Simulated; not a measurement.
Consider the substitution at a C–Si bond: `C[SiH](C)S[SiH2]Cl` + `[NH2][GaH][CH2]F` → `C[NH][GaH][CH2]F` + `C[SiH2]S[SiH2]Cl`.

Program: an electronic-structure code. Geometries: PBE0-D4/def2-TZVP. ΔE: electronic, gas phase. CBS: MP2 limit from def2 TZ/QZ plus the TZ coupled-cluster correction, frozen cores. DFT in def2-TZVPP. B3LYP here is the variant with VWN-RPA as its local correlation; programs differ in this. For Ga outer-core shells are correlated without core-valence functions, which leaves a few kJ/mol of doubt a bond. Scalar relativity is left out up to krypton. Each species was taken in one conformer, which may not be the lowest.

`C[SiH](C)S[SiH2]Cl`:

Z-matrix (Å, degrees):
```
C
Si 1 1.862
H 1 1.092 2 110.7
H 1 1.094 2 110.2 3 120.1
H 1 1.092 2 110.8 3 -120.1
C 2 1.865 1 111.9 3 -59.9
S 2 2.168 1 109.8 3 65.2
H 2 1.487 1 110.2 3 177.3
H 6 1.094 2 108.9 1 -63.5
H 6 1.092 2 111.8 1 55.4
H 6 1.092 2 111.6 1 177.2
Si 7 2.106 2 102.1 1 -89.2
Cl 12 2.065 7 113.1 2 57.2
H 12 1.479 7 106.8 2 175.6
H 12 1.479 7 112.5 2 -62.2
```

`[NH2][GaH][CH2]F`:

Cartesian coordinates in Å:
```
N -1.237 0.228 1.304
Ga -0.498 0.488 -0.334
C 1.200 -0.483 -0.698
F 1.673 -0.211 -1.979
H -0.854 -0.361 2.024
H -2.092 0.666 1.602
H -1.237 1.441 -1.322
H 1.064 -1.567 -0.613
H 1.981 -0.200 0.016
```

`C[NH][GaH][CH2]F`:

```xyz
12

C     1.209    1.174   -0.774
N     1.151    0.442    0.472
Ga   -0.127   -0.686    1.085
C    -1.740   -1.055   -0.020
F    -1.736   -0.375   -1.238
H     0.322    0.963   -1.372
H     1.248    2.258   -0.613
H     2.084    0.897   -1.374
H     1.953    0.605    1.060
H     0.110   -1.327    2.492
H    -2.651   -0.770    0.518
H    -1.823   -2.126   -0.237
```

`C[SiH2]S[SiH2]Cl`:

Z-matrix (Å, degrees):
```
C
Si 1 1.861
H 1 1.092 2 110.6
H 1 1.092 2 110.5 3 -119.9
H 1 1.093 2 110.4 3 120.1
S 2 2.151 1 111.6 3 60.7
H 2 1.484 1 111.5 3 179.5
H 2 1.491 1 110.7 3 -59.0
Si 6 2.121 2 94.3 1 -94.5
Cl 9 2.050 6 108.2 2 165.3
H 9 1.483 6 110.9 2 47.0
H 9 1.480 6 111.7 2 -76.3
```

```csv
level,ΔE (kJ/mol),difference from CCSD(T)/CBS
PBE-D4,88.6,-4.1
B3LYP-D4,90.2,-2.5
r2SCAN,91.8,-0.9
PBE0,86.6,-6.1
B3LYP,82.5,-10.2
MP2/def2-TZVPP,94.7,2.0
SCS-MP2/def2-TZVPP,88.2,-4.5
CCSD(T)/def2-TZVPP,88.8,-3.9
SCS-MP2/def2-QZVPP,90.6,-2.1
MP2/CBS(def2),98.6,5.9
CCSD(T)/CBS,92.7,0
```

Largest T1 diagnostic among the species: 0.014.

In def2-TZVPP, CCSD(T) changes the Hartree–Fock value by +6.7 kJ/mol (the triples alone add +0.7 kJ/mol) and MP2 changes it by +12.6 kJ/mol. The D4 term adds +7.7 kJ/mol with B3LYP and +4.7 kJ/mol with PBE0; it sums over pairs of atoms, weighted by their polarisabilities, and B3LYP, whose exchange is more repulsive, gets the larger term.

CCSD(T)/CBS has its own doubt, a few kJ/mol and more with outer-core shells, so smaller differences from it don't rank the levels.

Wall-clock times of runs on species here (9 to 15 atoms): PBE-D4/def2-TZVPP single point (4 runs), 1.4 to 11 s each on 2 to 4 threads, plus one NVIDIA H100 GPU for one of the runs; PBE0-D4/def2-TZVPP single point (4 runs), 1.7 to 12 s each on 2 to 4 threads, plus one NVIDIA H100 GPU for one of the runs; B3LYP-D4/def2-TZVPP single point (4 runs), 2.5 to 14 s each on 2 to 4 threads, plus one NVIDIA H100 GPU for one of the runs; PBE0-D4/def2-TZVP relaxation (4 runs), 25 to 54 s each on 2 to 4 threads, plus one NVIDIA H100 GPU for one of the runs; CCSD(T)/def2-TZVPP single point (4 runs), 21 s to 5.1 min each on 2 to 4 threads, plus one NVIDIA H100 GPU for one of the runs; PBE0-D4/def2-TZVP vibrational analysis, 5.5 min on 4 threads. They ran on various AMD EPYC, Arm Neoverse and Intel Xeon processors (where recorded). Some hosts and some GPUs were shared, and the program was a development build.
